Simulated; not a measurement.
Charge is removed step by step from the 1s down level of the gold ion Au30+, starting from 1s(up 1, down 1) 2s2 2p6 3s2 3p6 3d10 4s2 4p6 4d10 4f3. Method: scalar-relativistic Kohn-Sham, PBE, spin-polarised, spherical densities, point nucleus; open shells are filled with parallel spins first (spin-orbit coupling, left out, can overturn this in heavy ions); computed with a radial shooting solver on a logarithmic mesh with Libxc functionals. At the starting occupation the eigenvalue is -81856 eV. Estimate the energy to remove one whole electron from this level, the eigenvalue at the end, and how far E(n) bends from a straight line.

Answer. Delta-SCF 82318 eV; final eigenvalue -82863 eV; the deviation from the straight line is -131.329 eV at 0.5 electron removed, the largest on the grid computed. Slater's transition state (half an electron removed) gives 82414 eV. Integrating minus the eigenvalue over the occupation (Janak's theorem) gives 82398 eV. In this scalar-relativistic scheme the density is built from large components alone, so the theorem holds only approximately. The mean slope of the eigenvalue, de/dn, is 1010 eV per electron.

Timing: 5 timed runs behind this took 0.2 to 0.21 s of wall time each (median 0.2 s), on one thread (processor not recorded).
